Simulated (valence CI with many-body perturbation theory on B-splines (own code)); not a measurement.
# Sensitivity of CI+MBPT for Db⁴²⁺

Calculated by configuration interaction combined with many-body perturbation theory (CI+MBPT): three valence electrons over a frozen Dirac-Fock core [Kr] 4d10 4f14, radial functions for each j: 6 s, 6 p, 5 d, 3 f, 1 g, with the one-electron correlation potential Σ1, the two-electron term Σ2, the three-electron term Σ3, Breit, model QED; selected CI, second order for the rest, scaled by the run's own slope (own B-spline code, finite nucleus).

The last digits are not significant, and no measured levels were compared; by estimate large intervals hold to a few tenths of a per cent, small ones and those within an open d or f shell to about a per cent. The list stops below the first excitations out of the core. The start configuration was taken from a lighter ion of the sequence.

The reference run has the lowest level (5s^2 5p1/2) J=1/2 and an ionisation energy of 1783.87 eV. Its largest variational space holds 1694 state functions.

Levels are named by their leading jj configuration (3d3/2^4 stands for four electrons in 3d with j = 3/2), which in mixed levels can hold well under half, so a name can repeat and another be missing. Letters in brackets count levels of one name in rising energy.

Changed runs:
A. Breit term on → off; QED terms on → off
B. selection threshold (hartree) 2e-08 → 1e-05
C. hole-hole ladder in Σ2 on → off
D. cutoff of virtual states (hartree) 22050 → 112.5 (bad on purpose)

Excitation energies of the reference run in cm⁻¹, and shifts in cm⁻¹:

```
                     Level  Reference       A       B       C      D
        (5s 5p1/2^2) J=1/2     778568   +1704       0     -27   +232
        (5s^2 5p3/2) J=3/2    1422200  +15087       0     -55  -1025
(5s 5p1/2 5p3/2) J=3/2 [a]    2111670  +16802    -0.1    -219   -897
    (5s 5p1/2 5p3/2) J=5/2    2167730  +17099    -0.2    -152   -835
(5s 5p1/2 5p3/2) J=3/2 [b]    2236590  +16980    -0.3    -104   -742
    (5s 5p1/2 5p3/2) J=1/2    2242020  +16829    -0.2     -87   -702
    Ionisation energy (eV)    1783.87   +3.61  -3e-05  -0.021  -0.43
```

Run times: 5 timed runs behind this took 29 to 64 s of wall time each (median 63 s), on one thread of Arm Neoverse V2. The hosts were shared with other jobs, which can slow a run.
